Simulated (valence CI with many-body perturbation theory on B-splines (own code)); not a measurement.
## No69+: electric-dipole lines

Computed by valence CI with perturbative core correlation (CI+MBPT): five valence electrons over a frozen Dirac-Fock core [Ar] 3d10, a basis of 9 s, 9 p, 8 d, 6 f, 3 g, 1 h functions for each j, with the one-electron correlation potential Σ1 (screened to all orders), the two-electron term Σ2, the three-electron term Σ3, Breit, model QED; selected single and double excitations, second order for the rest (own B-spline code, finite nucleus).

The last digits are not significant, and no measured levels were compared; by estimate large intervals hold to a few tenths of a per cent, small ones and those within an open d or f shell to about a per cent. Among the levels kept, up to 550 cm⁻¹ of a level comes from second order outside the variational space, and about a tenth of that is noise between levels of different J, which matters for small intervals.

Lines 201 to 227 of 227 in falling wavelength, among levels below 1217.9 eV, chosen from the strongest by gf and those to the six lowest levels. Wavelengths and rates use the calculated energies. Electric multipoles are in the length gauge, E1 and E2 with the static RPA response of the core. Weak lines are less certain than strong ones. Lines between different terms over intervals too small for the method are left out, as are lines whose strength nearly cancels. The highest levels of a list are the least certain.

Levels are named by their leading jj configuration (3d3/2^4 stands for four electrons in 3d with j = 3/2), which in mixed levels can hold well under half, so a name can repeat and another be missing. Letters in brackets count levels of one name in rising energy.

```tsv
λ vac (Å)	Upper	Lower	A (s⁻¹)	log gf	Branch %
14.89	(4s^2 4p1/2 4p3/2 4d3/2) J=3/2 [b]	(4s^2 4p1/2^2 4p3/2) J=3/2	2.55e+13	0.53	99.9
14.88	(4s^2 4p1/2 4d3/2 4d5/2) J=3/2 [b]	(4s^2 4p1/2^2 4d5/2) J=5/2	1.44e+13	0.28	93.4
14.87	(4s^2 4p1/2 4p3/2 4d3/2) J=1/2 [b]	(4s^2 4p1/2^2 4p3/2) J=3/2	2.00e+13	0.12	99.8
14.82	(4s^2 4p1/2 4p3/2 4f5/2) J=5/2 [c]	(4s^2 4p1/2^2 4d5/2) J=5/2	1.02e+13	0.30	86.0
14.80	(4s 4p1/2^2 4p3/2 4d5/2) J=5/2 [a]	(4s^2 4p1/2^2 4d3/2) J=3/2	1.62e+07	-5.50	0.0
14.78	(4s^2 4p1/2 4p3/2 4f5/2) J=3/2 [b]	(4s^2 4p1/2^2 4d5/2) J=5/2	7.40e+12	-0.01	84.1
14.78	(4s^2 4p1/2 4d3/2^2) J=3/2	(4s^2 4p1/2^2 4d3/2) J=3/2	2.82e+13	0.57	99.3
14.74	(4s^2 4p3/2^3) J=3/2	(4s^2 4p1/2^2 4d3/2) J=3/2	1.09e+12	-0.85	98.3
14.61	(4s 4p1/2^2 4p3/2 4d5/2) J=3/2 [a]	(4s^2 4p1/2^2 4d3/2) J=3/2	2.24e+12	-0.54	58.1
14.35	(4s 4p1/2^2 4p3/2 4d5/2) J=1/2	(4s^2 4p1/2^2 4d3/2) J=3/2	4.24e+10	-2.58	2.7
14.29	(4s 4p1/2^2 4p3/2 4d5/2) J=3/2 [b]	(4s^2 4p1/2^2 4d3/2) J=3/2	6.49e+09	-3.10	0.1
14.22	(4s 4p1/2^2 4p3/2 4d5/2) J=5/2 [b]	(4s^2 4p1/2^2 4d3/2) J=3/2	4.75e+09	-3.06	0.1
13.56	(4s^2 4p1/2 4p3/2 4d5/2) J=3/2 [a]	(4s^2 4p1/2^2 4p3/2) J=3/2	1.72e+10	-2.72	1.9
13.55	(4s^2 4p1/2 4d3/2 4d5/2) J=5/2	(4s^2 4p1/2^2 4d3/2) J=3/2	1.69e+09	-3.55	0.1
13.51	(4s^2 4p1/2 4p3/2 4d5/2) J=5/2 [a]	(4s^2 4p1/2^2 4p3/2) J=3/2	3.69e+10	-2.22	4.2
13.48	(4s^2 4p1/2 4d3/2 4d5/2) J=3/2 [a]	(4s^2 4p1/2^2 4d3/2) J=3/2	3.20e+10	-2.46	2.0
13.44	(4s^2 4p1/2 4d3/2 4d5/2) J=1/2	(4s^2 4p1/2^2 4d3/2) J=3/2	3.76e+07	-5.69	0.0
13.31	(4s^2 4p1/2 4p3/2 4d5/2) J=5/2 [b]	(4s^2 4p1/2^2 4p3/2) J=3/2	1.20e+10	-2.72	0.4
13.21	(4s^2 4p1/2 4p3/2 4f5/2) J=5/2 [a]	(4s^2 4p1/2^2 4d3/2) J=3/2	6.93e+08	-3.96	0.0
13.21	(4s^2 4p1/2 4p3/2 4d5/2) J=3/2 [b]	(4s^2 4p1/2^2 4p3/2) J=3/2	6.40e+10	-2.17	4.2
13.18	(4s^2 4p1/2 4p3/2 4d5/2) J=1/2	(4s^2 4p1/2^2 4p3/2) J=3/2	7.06e+10	-2.43	3.8
13.17	(4s^2 4p1/2 4p3/2 4f5/2) J=3/2 [a]	(4s^2 4p1/2^2 4d3/2) J=3/2	3.05e+09	-3.50	0.2
13.16	(4s^2 4p1/2 4p3/2 4f5/2) J=5/2 [b]	(4s^2 4p1/2^2 4d3/2) J=3/2	6.84e+09	-2.97	0.1
13.02	(4s^2 4p1/2 4d3/2 4d5/2) J=3/2 [b]	(4s^2 4p1/2^2 4d3/2) J=3/2	5.74e+09	-3.23	0.0
12.98	(4s^2 4p1/2 4p3/2 4f5/2) J=5/2 [c]	(4s^2 4p1/2^2 4d3/2) J=3/2	2.56e+09	-3.41	0.0
12.95	(4s^2 4p1/2 4p3/2 4f5/2) J=3/2 [b]	(4s^2 4p1/2^2 4d3/2) J=3/2	3.85e+09	-3.41	0.0
12.94	(4s^2 4p1/2 4p3/2 4f5/2) J=1/2	(4s^2 4p1/2^2 4d3/2) J=3/2	1.48e+10	-3.13	1.5
```

Timing: the calculation behind this took 7 min on one thread of Arm Neoverse N1. The host was shared with other jobs, which can slow a run.
